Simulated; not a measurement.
Consider the cleavage of the Si–B bond: `C=C(O)B[SiH3]` + `OCS[SiH3]` → `[SiH3]OCS[SiH3]` + `BC(=C)O`.

Isolated molecules relaxed with PBE0-D4/def2-TZVP; ΔE leaves out vibrations. CBS: MP2 limit from def2 TZ/QZ plus the TZ coupled-cluster correction, frozen cores. Functionals use def2-TZVPP. One conformer a species, not always the lowest.

CCSD(T)/CBS gives -97.0 kJ/mol.

Another level gave -96.6 kJ/mol. Which?
A. ωB97X-V/def2-TZVPP
B. HF/def2-TZVPP
C. B2PLYP/def2-TZVPP
D. r2SCAN-D4/def2-TZVPP

A. ωB97X-V -96.6, r2SCAN-D4 -87.9, B2PLYP -101.5, HF/def2-TZVPP -123.9 kJ/mol.

Largest T1 diagnostic among the species: 0.014.

From PBE to PBE0 (25 % exact exchange), in def2-TZVPP and without D4, ΔE moves by −9.2 kJ/mol. In def2-TZVPP, CCSD(T) changes the Hartree–Fock value by +26.8 kJ/mol (the triples alone add +4.1 kJ/mol) and MP2 changes it by +18.0 kJ/mol.

CCSD(T)/CBS has its own doubt, a few kJ/mol and more with outer-core shells, so smaller differences from it don't rank the levels.

Wall times of runs on species here: PBE0-D4/def2-TZVP vibrational analysis (3 runs), 2.4 to 6.5 min each. They ran on 2 to 4 threads of Arm Neoverse V1 or Intel Xeon at 2.5 GHz (where recorded). Some shared hosts; development build.
